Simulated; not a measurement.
Reactions of C4H12O4Ti (`C[O][Ti]([O]C)([O]C)[O]C`).

Gas-phase electronic energies from the program, PBE0-D4/def2-TZVP geometries. CBS: MP2 limit from def2 TZ/QZ plus the TZ coupled-cluster correction, frozen cores. This one scheme is used for every species. Double bonds are as drawn, so ΔE can hold a change between cis and trans. Triplets are unrestricted, without spin–orbit coupling. For Se, Ti outer-core shells are correlated without core-valence functions, which leaves a few kJ/mol of doubt a bond. Scalar relativity is left out up to krypton. One conformer a species, not always the lowest.

**Question.** Order these by ΔE at CCSD(T)/CBS, lowest first. (Best estimate.)
A. `C[O][Ti]([O]C)([O]C)[O]C` + `C/N=C/[SeH]` → `C/N=C\[Se]C` + `C[O][Ti]([OH])([O]C)[O]C`
B. `C[O][Ti]([O]C)([O]C)[O]C` + H₂O → `C[O][Ti]([OH])([O]C)[O]C` + CH₃OH
C. `C[O][Ti]([O]C)([O]C)[O]C` → `[CH2]` (triplet) + `C[O][Ti]([OH])([O]C)[O]C`
D. `C[O][Ti]([O]C)([O]C)[O]C` + HCl → `CCl` + `C[O][Ti]([OH])([O]C)[O]C`
E. `C[O][Ti]([O]C)([O]C)[O]C` + `P[SeH]` → `C[Se]P` + `C[O][Ti]([OH])([O]C)[O]C`
F. `C[O][Ti]([O]C)([O]C)[O]C` + tert-butanol → `C[O][Ti]([OH])([O]C)[O]C` + `COC(C)(C)C`

**Answer.** A (-0.59 eV), E (-0.48 eV), D (-0.22 eV), F (+0.04 eV), B (+0.14 eV), C (+4.03 eV).

Largest T1 diagnostic: 0.022, for `C[O][Ti]([OH])([O]C)[O]C`.

Wall times of runs on species here (2 to 21 atoms): PBE0-D4/def2-TZVP relaxation (13 runs), 0.65 to 65 s each on 2 to 5 threads, plus one NVIDIA H100 GPU for 3 of the runs; PBE0-D4/def2-TZVP vibrational analysis (7 runs), 0.8 s to 2.2 min each on 2 threads. They ran on various AMD EPYC, Arm Neoverse and Intel Xeon processors (where recorded). Some hosts and some GPUs were shared with other jobs. The program was a development build.
